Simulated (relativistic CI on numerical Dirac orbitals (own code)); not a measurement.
Radial parameters of Ra64+

Method of calculation: Dirac-Coulomb-Breit CI, orbitals from a KLI potential per configuration, a model potential for QED, unscaled Slater integrals (own radial code, finite nucleus).

Slater integrals F^k, G^k are unscaled and averaged over j, outside the closed core [Ne]; ζ comes from projecting the Hamiltonian with its Breit term on Σ l·s of the shell.

- 3s2 3p6 3d6: F^2(3d,3d) = 741560, F^4(3d,3d) = 479060, ζ(3d) = 517650 cm⁻¹; <r>(3d) = 0.1377, <r^2>(3d) = 0.02198 (bohr units).
- 3s2 3p5 3d7: ζ(3p) = 4.0975e+06, F^2(3d,3d) = 740770, F^4(3d,3d) = 478520, F^2(3p,3d) = 643110, G^1(3p,3d) = 683540, G^3(3p,3d) = 455800, ζ(3d) = 514480 cm⁻¹; <r>(3p) = 0.1524, <r^2>(3p) = 0.02703, <r>(3d) = 0.1379, <r^2>(3d) = 0.02202 (bohr units).
- 3s2 3p4 3d8: F^2(3p,3p) = 634520, ζ(3p) = 4.0962e+06, F^2(3d,3d) = 739950, F^4(3d,3d) = 477960, F^2(3p,3d) = 642740, G^1(3p,3d) = 683580, G^3(3p,3d) = 455710, ζ(3d) = 511340 cm⁻¹; <r>(3p) = 0.1525, <r^2>(3p) = 0.02706, <r>(3d) = 0.138, <r^2>(3d) = 0.02207 (bohr units).

**Question.** Give the Racah parameters of the d shell in 3s2 3p6 3d6.

**Answer.** B = F²/49 − 5F⁴/441 = 9702 cm⁻¹ and C = 35F⁴/441 = 38020 cm⁻¹.

Averages of the first 10 configurations, taken without configuration mixing, which lowers the lowest level and can move excited configurations by several eV; other configurations of the list can lie among them:

| Configuration | Parity | States | Average energy above the lowest level (eV) |
| --- | --- | --- | --- |
| 3s2 3p6 3d6 | even | 210 | 269.3 |
| 3s2 3p5 3d7 | odd | 720 | 1054.0 |
| 3s2 3p4 3d8 | even | 675 | 1849.2 |
| 3s 3p6 3d7 | even | 240 | 1872.3 |
| 3p6 3d8 | even | 45 | 3489.3 |
| 3s 3p5 3d8 | odd | 540 | 2655.0 |
| 3s2 3p6 3d5 4s | even | 504 | 3021.3 |
| 3s2 3p6 3d5 4p | odd | 1512 | 3334.0 |
| 3s2 3p4 3d7 4s | even | 3600 | 4577.4 |
| 3s2 3p6 3d5 4d | even | 2520 | 3639.0 |

The run behind this needed 2.3 s on one thread (processor not recorded).
